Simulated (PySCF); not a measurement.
Substituent effects on heavy-element NMR

GIAO PBE0/pcSseg-1 with x2c-TZVPall-2c (s decontracted) on the heavy atoms, X2C, PBE0-D3(BJ)/def2-SVP geometries, gas phase, PySCF. M is the heaviest atom of each compound, L the lightest kind of atom bonded to it; the spin change is spin–orbit less spin-free X2C; one conformer each, equivalent atoms averaged; a dash stands where the basis or a missing run makes a value unusable.

Known, with spin–orbit coupling:
```tsv
compound	M	σ(M), ppm	δ(M), ppm (reference)	L	σ(L), ppm	spin change at L, ppm	size of Vzz(M), au	ρ(M) less the first compound's, bohr⁻³
SnBrMe3	Sn	3245	103 (SnMe4)	C	185.7	+0.9	3.60	–
SnClMe3	Sn	3187	161 (SnMe4)	C	185.6	-0.3	3.66	-0.3
```

Problem. Fill in the table for: SnFMe3; Sn(OH)Me3; Sn(SiH3)Me3; SnHMe3.

Solution. 
```json
{"compound": "SnFMe3", "M": "Sn", "σ(M), ppm": "3184", "δ(M), ppm (reference)": "164 (SnMe4)", "L": "C", "σ(L), ppm": "186.6", "spin change at L, ppm": "-1.6", "size of Vzz(M), au": "3.49", "ρ(M) less the first compound's, bohr⁻³": "-1.4"}
{"compound": "Sn(OH)Me3", "M": "Sn", "σ(M), ppm": "3232", "δ(M), ppm (reference)": "116 (SnMe4)", "L": "C", "σ(L), ppm": "188.3", "spin change at L, ppm": "-0.8", "size of Vzz(M), au": "2.28", "ρ(M) less the first compound's, bohr⁻³": "-1.9"}
{"compound": "Sn(SiH3)Me3", "M": "Sn", "σ(M), ppm": "3456", "δ(M), ppm (reference)": "-109 (SnMe4)", "L": "C", "σ(L), ppm": "194.6", "spin change at L, ppm": "+2.8", "size of Vzz(M), au": "0.35", "ρ(M) less the first compound's, bohr⁻³": "-0.2"}
{"compound": "SnHMe3", "M": "Sn", "σ(M), ppm": "3464", "δ(M), ppm (reference)": "-117 (SnMe4)", "L": "H", "σ(L), ppm": "26.33", "spin change at L, ppm": "-0.33", "size of Vzz(M), au": "0.12", "ρ(M) less the first compound's, bohr⁻³": "-1.0"}
```

Timing: 12 timed runs behind this (inputs of 14 to 17 atoms) took 17 s to 4.9 min of wall time each (median 64 s), on one thread of AMD EPYC 9R45 or Arm Neoverse V1. The hosts were shared with other jobs, which can slow a run.
